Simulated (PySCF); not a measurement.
PySCF input for Al2(mu-OH)2(H)4 (Al₂H₆O₂), SMILES [OH][AlH2].[OH][AlH2] (of the two monomers; the molecule is their bridged dimer), neutral, multiplicity 1, TDA-PBE/def2-SVPD. Geometry: PBE0-D3(BJ)/def2-SVP. A frequency run showed that this geometry is not a minimum. The isomer is the one that the SMILES or the coordinates give; other isomers of the formula were not compared.

```python
import numpy as np
from pyscf import gto, scf, dft, tdscf

mol = gto.M(
    atom='''
    Al    0.00000000    0.00000000    1.43922119
    Al   -0.00000000   -0.00000000   -1.43922119
    O     0.00000000   -1.19000727    0.00000000
    H    -0.00000001   -2.14912813    0.00000000
    H     1.38704598   -0.00000001    2.21582928
    H    -1.38704599    0.00000000    2.21582928
    O    -0.00000000    1.19000727   -0.00000000
    H     0.00000001    2.14912813   -0.00000000
    H     1.38704599   -0.00000000   -2.21582928
    H    -1.38704598    0.00000001   -2.21582928
    ''',
    basis='def2-SVPD',
    charge=0,
    spin=0,
    symmetry=True,
    max_memory=1600,
    verbose=4,
)
mf = dft.RKS(mol, xc='pbe').density_fit(auxbasis='def2-universal-jkfit')
mf.grids.level = 3
mf.conv_tol = 1e-9
mf.max_cycle = 100
mf.kernel()
mf.grids = dft.Grids(mol).set(level=1).build(with_non0tab=True)  # coarser grid for the response kernel
td = tdscf.TDA(mf)
td.singlet = True
td.nstates = 10
td.conv_tol = 1e-4
td.positive_eig_threshold = 1e-6
td.kernel(x0=td.get_init_guess(mf, 15))
td.analyze()
tt = tdscf.TDA(mf)
tt.singlet = False
tt.nstates = 4
tt.conv_tol = 1e-4
tt.positive_eig_threshold = 1e-6
tt.kernel(x0=tt.get_init_guess(mf, 9))
tt.analyze(verbose=3)
```

Log of the run:

```
PySCF version 2.14.0

[INPUT] verbose = 4
[INPUT] num. atoms = 10
[INPUT] num. electrons = 48
[INPUT] charge = 0
[INPUT] spin (= nelec alpha-beta = 2S) = 0
[INPUT] symmetry True subgroup None
[INPUT] Mole.unit = angstrom
[INPUT] Symbol           X                Y                Z      unit          X                Y                Z       unit  Magmom
[INPUT]  1 Al     0.000000000000   0.000000000000   1.439221190000 AA    0.000000000000   0.000000000000   2.719733881771 Bohr   0.0
[INPUT]  2 Al     0.000000000000   0.000000000000  -1.439221190000 AA    0.000000000000   0.000000000000  -2.719733881771 Bohr   0.0
[INPUT]  3 O      0.000000000000  -1.190007270000   0.000000000000 AA    0.000000000000  -2.248787826541   0.000000000000 Bohr   0.0
[INPUT]  4 H     -0.000000010000  -2.149128130000   0.000000000000 AA   -0.000000018897  -4.061263572299   0.000000000000 Bohr   0.0
[INPUT]  5 H      1.387045980000  -0.000000010000   2.215829280000 AA    2.621137024379  -0.000000018897   4.187310477992 Bohr   0.0
[INPUT]  6 H     -1.387045990000   0.000000000000   2.215829280000 AA   -2.621137043276   0.000000000000   4.187310477992 Bohr   0.0
[INPUT]  7 O      0.000000000000   1.190007270000   0.000000000000 AA    0.000000000000   2.248787826541   0.000000000000 Bohr   0.0
[INPUT]  8 H      0.000000010000   2.149128130000   0.000000000000 AA    0.000000018897   4.061263572299   0.000000000000 Bohr   0.0
[INPUT]  9 H      1.387045990000   0.000000000000  -2.215829280000 AA    2.621137043276   0.000000000000  -4.187310477992 Bohr   0.0
[INPUT] 10 H     -1.387045980000   0.000000010000  -2.215829280000 AA   -2.621137024379   0.000000018897  -4.187310477992 Bohr   0.0

nuclear repulsion = 223.517672059603
point group symmetry = D2h
symmetry origin: [ 0.00000000e+00 -5.99411702e-18  0.00000000e+00]
symmetry axis x: [ 1.00000000e+00 -6.29825318e-10  6.73511415e-10]
symmetry axis y: [6.29825317e-10 1.00000000e+00 1.06531500e-09]
symmetry axis z: [-6.73511416e-10 -1.06531494e-09  1.00000000e+00]
num. orbitals of irrep Ag = 33
num. orbitals of irrep B1g = 11
num. orbitals of irrep B2g = 13
num. orbitals of irrep B3g = 14
num. orbitals of irrep Au = 6
num. orbitals of irrep B1u = 25
num. orbitals of irrep B2u = 22
num. orbitals of irrep B3u = 18
number of shells = 62
number of NR pGTOs = 210
number of NR cGTOs = 142
basis = def2-SVPD
ecp = {}


[settings echo left out]
init E= -638.350521601947
HOMO (B3u) = -0.311690524664908  LUMO (B2u) = -0.0782925843457551  gap/eV = 6.35108
cycle= 1 E= -638.161769943245  delta_E= 0.189  |g|= 1.02  |ddm|= 4.73
HOMO (B1g) = -0.130596388651071  LUMO (B2u) = -0.0285508518327835  gap/eV = 2.77680
cycle= 2 E= -637.395409606343  delta_E= 0.766  |g|=  2.2  |ddm|= 2.64
HOMO (B3u) = -0.225815748197713  LUMO (B2u) = -0.0581433762487618  gap/eV = 4.56260
cycle= 3 E= -638.35452870732  delta_E= -0.959  |g|= 0.137  |ddm|= 1.66
HOMO (B3u) = -0.237593752330497  LUMO (B2u) = -0.0519861122509955  gap/eV = 5.05064
cycle= 4 E= -638.360783671953  delta_E= -0.00625  |g|= 0.0312  |ddm|= 0.382
HOMO (B3u) = -0.235532635475339  LUMO (B2u) = -0.0535961462805954  gap/eV = 4.95074
cycle= 5 E= -638.361178383354  delta_E= -0.000395  |g|= 0.00567  |ddm|= 0.113
HOMO (B3u) = -0.234947695837294  LUMO (B2u) = -0.0533425374595309  gap/eV = 4.94173
cycle= 6 E= -638.361186645757  delta_E= -8.26e-06  |g|= 0.00129  |ddm|= 0.0222
HOMO (B3u) = -0.235036229237395  LUMO (B2u) = -0.053384943261984  gap/eV = 4.94298
cycle= 7 E= -638.361187039006  delta_E= -3.93e-07  |g|= 0.000122  |ddm|= 0.00166
HOMO (B3u) = -0.235062351147642  LUMO (B2u) = -0.0534015897094533  gap/eV = 4.94324
cycle= 8 E= -638.361187043821  delta_E= -4.82e-09  |g|= 1.34e-05  |ddm|= 0.000675
HOMO (B3u) = -0.23506115588658  LUMO (B2u) = -0.0534014008045149  gap/eV = 4.94321
cycle= 9 E= -638.36118704389  delta_E= -6.89e-11  |g|= 1.38e-06  |ddm|= 4.06e-05
HOMO (B3u) = -0.235060737895614  LUMO (B2u) = -0.053401099517238  gap/eV = 4.94321
Extra cycle  E= -638.361187043889  delta_E= 1.48e-12  |g|= 1.82e-06  |ddm|= 4.99e-06
converged SCF energy = -638.361187043889
tot grids = 37896
Overwritten attributes  positive_eig_threshold  of <class 'pyscf.tdscf.rks.TDA'>


******** <class 'pyscf.tdscf.rks.TDA'> for <class 'pyscf.df.df_jk.DFSymAdaptedRKS'> ********
nstates = 10 singlet
deg_eia_thresh = 1.000e-03
wfnsym = None
conv_tol = 0.0001
eigh lindep = 1e-12
eigh level_shift = 0
eigh max_cycle = 100


Excitation energies (eV)
[4.99277156 5.35686641 5.53047872 5.87051185 6.24512584 6.46528792
 6.61223495 6.80145564 6.89166901 6.98032447]

** Singlet excitation energies and oscillator strengths **
Excited State   1:  B1g      4.99277 eV    248.33 nm  f=0.0000
      24 -> 25       -0.70638
Excited State   2:   Au      5.35687 eV    231.45 nm  f=0.0000
      23 -> 25       -0.70534
Excited State   3:  B3u      5.53048 eV    224.18 nm  f=0.0004
      24 -> 26       -0.70461
Excited State   4:  B2g      5.87051 eV    211.20 nm  f=0.0000
      23 -> 26        0.70460
Excited State   5:   Au      6.24513 eV    198.53 nm  f=0.0000
      24 -> 27       -0.70503
Excited State   6:  B3g      6.46529 eV    191.77 nm  f=0.0000
      22 -> 25       -0.70377
Excited State   7:  B1g      6.61223 eV    187.51 nm  f=0.0000
      23 -> 27       -0.70452
Excited State   8:  B3u      6.80146 eV    182.29 nm  f=0.0302
      23 -> 29        0.12276
      24 -> 28       -0.65291
      24 -> 30       -0.20570
Excited State   9:  B2g      6.89167 eV    179.90 nm  f=0.0000
      23 -> 28       -0.19759
      24 -> 29        0.67760
Excited State  10:  B3u      6.98032 eV    177.62 nm  f=0.1328
      21 -> 25        0.12335
      24 -> 28       -0.17190
      24 -> 30        0.66470

** Transition electric dipole moments (AU) **
state          X           Y           Z        Dip. S.      Osc.
  1         0.0000      0.0000     -0.0000      0.0000      0.0000
  2        -0.0000     -0.0000     -0.0000      0.0000      0.0000
  3         0.0575     -0.0000     -0.0000      0.0033      0.0004
  4         0.0000     -0.0000      0.0000      0.0000      0.0000
  5        -0.0000     -0.0000     -0.0000      0.0000      0.0000
  6         0.0000     -0.0000     -0.0000      0.0000      0.0000
  7        -0.0000     -0.0000     -0.0000      0.0000      0.0000
  8        -0.4259     -0.0000      0.0000      0.1814      0.0302
  9        -0.0000     -0.0000     -0.0000      0.0000      0.0000
 10        -0.8811     -0.0000      0.0000      0.7763      0.1328

** Transition velocity dipole moments (imaginary part, AU) **
state          X           Y           Z        Dip. S.      Osc.
  1         0.0000     -0.0000     -0.0000      0.0000      0.0000
  2         0.0000      0.0000      0.0000      0.0000      0.0000
  3         0.0164     -0.0000      0.0000      0.0003      0.0009
  4         0.0000     -0.0000      0.0000      0.0000      0.0000
  5         0.0000      0.0000      0.0000      0.0000      0.0000
  6         0.0000     -0.0000     -0.0000      0.0000      0.0000
  7         0.0000     -0.0000     -0.0000      0.0000      0.0000
  8        -0.0524     -0.0000     -0.0000      0.0027      0.0073
  9        -0.0000     -0.0000     -0.0000      0.0000      0.0000
 10        -0.2217      0.0000     -0.0000      0.0492      0.1278

** Transition magnetic dipole moments (imaginary part, AU) **
state          X           Y           Z
  1         0.0000     -0.0000     -1.1913
  2        -0.0000      0.0000     -0.0000
  3        -0.0000      0.0000     -0.0000
  4         0.0000      1.0402     -0.0000
  5        -0.0000     -0.0000     -0.0000
  6        -1.7775      0.0000     -0.0000
  7         0.0000     -0.0000     -1.1619
  8        -0.0000     -0.0000      0.0000
  9         0.0000      0.1674     -0.0000
 10        -0.0000     -0.0000     -0.0000


******** <class 'pyscf.tdscf.rks.TDA'> for <class 'pyscf.df.df_jk.DFSymAdaptedRKS'> ********
nstates = 4 triplet
deg_eia_thresh = 1.000e-03
wfnsym = None
conv_tol = 0.0001
eigh lindep = 1e-12
eigh level_shift = 0
eigh max_cycle = 100


Excitation energies (eV)
[4.81338241 5.14521438 5.39113438 5.75213854]

** Triplet excitation energies and oscillator strengths **
Excited State   1:  B1g      4.81338 eV    257.58 nm  f=0.0000
Excited State   2:   Au      5.14521 eV    240.97 nm  f=0.0000
Excited State   3:  B3u      5.39113 eV    229.98 nm  f=0.0000
Excited State   4:  B2g      5.75214 eV    215.54 nm  f=0.0000
```

The run converged.

Cost: around 26 core-seconds (rough).
